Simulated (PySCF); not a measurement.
Isomers of C5H12Ge, from PBE0-D3(BJ)/def2-SVP geometry optimisation, gas phase (PySCF). One conformer each, no zero-point energy, no frequencies.

Task: Which isomer lies lower at this level?
A. Ge(vinyl)Me3 (`C=[CH][Ge]([CH3])([CH3])[CH3]`): A = 2881, B = 1818, C = 1793 MHz, dipole 0.20 D
B. `[CH2:1]1[CH2:2][CH2:3][GeH2:4][CH2:5][CH2:6]1` with C6–C1–C2–C3 -67°, C1–C2–C3–Ge4 55°, C2–C3–Ge4–C5 -43°, C3–Ge4–C5–C6 43°: A = 3505, B = 2036, C = 1414 MHz, dipole 0.77 D

Result: B. That is `C1C[CH2][GeH2][CH2]C1`, 14.1 kcal/mol below the other.

| SMILES | mapped SMILES | E (Eh) | relative (kcal/mol) | relative (kJ/mol) | dipole (D) |
| --- | --- | --- | --- | --- | --- |
| C1C[CH2][GeH2][CH2]C1 | [CH2:1]1[CH2:2][CH2:3][GeH2:4][CH2:5][CH2:6]1 | -2273.87414 | 0.0 | 0.0 | 0.77 |
| C=[CH][Ge]([CH3])([CH3])[CH3] | – | -2273.85164 | 14.1 | 59.1 | 0.20 |

Run times: of two timed runs behind this (PBE0-D3(BJ)/def2-SVP geometry optimisation; inputs of 18 atoms), the shorter took 2.6 min of wall time and the longer 2.8 min, on one thread of Arm Neoverse N1 (where recorded). Some hosts were shared with other jobs.
